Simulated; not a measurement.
Consider the redistribution: `O[SiH](O)F` + `[CH3][SbH][CH2]S` → `C[Si](O)(O)F` + `S[CH2][SbH2]`.

Isolated molecules relaxed with PBE0-D4/def2-TZVP; ΔE leaves out vibrations. CCSD(T)/CBS adds triple-zeta CCSD(T) − MP2 to the extrapolated MP2 energy (def2 sets, frozen cores). This one scheme is used for every species. DFT in def2-TZVPP. def2 core potentials past Kr. For Sb outer-core shells are correlated without core-valence functions, which leaves a few kJ/mol of doubt a bond. Each species was taken in one conformer, which may not be the lowest.

`O[SiH](O)F`:

Z-matrix (Å, degrees):
```
Si
O 1 1.619
F 1 1.595 2 111.7
O 1 1.630 2 108.7 3 118.8
H 1 1.469 2 107.5 3 -117.0
H 2 0.959 1 118.7 3 -79.5
H 4 0.958 1 118.6 2 -158.0
```

`[CH3][SbH][CH2]S`:

Z-matrix (Å, degrees):
```
C
Sb 1 2.150
H 1 1.090 2 109.5
H 1 1.090 2 109.0 3 -120.3
H 1 1.090 2 109.2 3 120.7
C 2 2.179 1 96.0 3 35.5
H 2 1.715 1 94.1 3 -57.2
S 6 1.800 2 117.7 1 -45.5
H 6 1.092 2 106.8 1 73.0
H 6 1.091 2 107.9 1 -171.9
H 8 1.343 6 97.3 2 -52.7
```

`C[Si](O)(O)F`:

Z-matrix (Å, degrees):
```
C
Si 1 1.839
H 1 1.092 2 111.0
H 1 1.092 2 110.5 3 -120.0
H 1 1.092 2 110.5 3 120.2
O 2 1.625 1 108.4 3 176.6
O 2 1.636 1 114.9 3 -62.5
F 2 1.601 1 108.4 3 56.5
H 6 0.958 2 117.8 1 164.8
H 7 0.958 2 118.0 1 88.4
```

`S[CH2][SbH2]`:

Z-matrix (Å, degrees):
```
C
Sb 1 2.179
S 1 1.800 2 108.2
H 1 1.088 2 108.7 3 -121.5
H 1 1.090 2 106.8 3 119.8
H 2 1.712 1 92.0 3 173.1
H 2 1.709 1 93.4 3 81.7
H 3 1.345 1 98.2 2 -179.8
```

CCSD(T)/CBS gives -23.0 kJ/mol.

Another level gave -22.5 kJ/mol. Which?
A. CCSD(T)/def2-TZVPP
B. HF/def2-TZVPP
C. SCS-MP2/def2-TZVPP
D. PBE0-D4/def2-TZVPP

C. SCS-MP2/def2-TZVPP -22.5, PBE0-D4 -31.0, HF/def2-TZVPP -35.8, CCSD(T)/def2-TZVPP -26.8 kJ/mol.

Largest T1 diagnostic among the species: 0.013.

From PBE to PBE0 (25 % exact exchange), in def2-TZVPP and without D4, ΔE moves by −3.1 kJ/mol. In def2-TZVPP, CCSD(T) changes the Hartree–Fock value by +8.9 kJ/mol (the triples alone add +2.5 kJ/mol) and MP2 changes it by +14.5 kJ/mol.

CCSD(T)/CBS has its own doubt, a few kJ/mol and more with outer-core shells, so smaller differences from it don't rank the levels.

Wall-clock times of runs on species here (7 to 11 atoms): PBE0-D4/def2-TZVPP single point (4 runs), 1.7 to 6.5 s each on 2 to 4 threads; PBE0-D4/def2-TZVP relaxation (4 runs), 16 to 47 s each on 2 to 4 threads, plus one NVIDIA H100 GPU for one of the runs; CCSD(T)/def2-TZVPP single point (4 runs), 2.9 s to 3.2 min each on 2 to 4 threads, plus one NVIDIA H100 GPU for 2 of the runs; PBE0-D4/def2-TZVP vibrational analysis (3 runs), 54 s to 2.1 min each on 2 threads, plus one NVIDIA H100 GPU for one of the runs. They ran on various AMD EPYC and Arm Neoverse processors (where recorded). Some hosts and some GPUs were shared with other jobs. The program was a development build.
